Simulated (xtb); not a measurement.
The xtb input:
```
$ xtb mol.xyz --gfn 2 --uhf 1 --opt vtight --json

# file mol.xyz
4

O     -0.87431130    -0.10386352     0.00543102
C      0.09375603     0.70362151    -0.03660833
O      1.32203568     0.41264085     0.01143935
H     -0.47749220    -0.99042930     0.01508190
```

Problem. What does this run give for the total energy at the end of the optimisation, dipole moment?

Solution. 
* **total energy at the end of the optimisation**: -10.694643 Ha
* **dipole moment**: 2.56 D
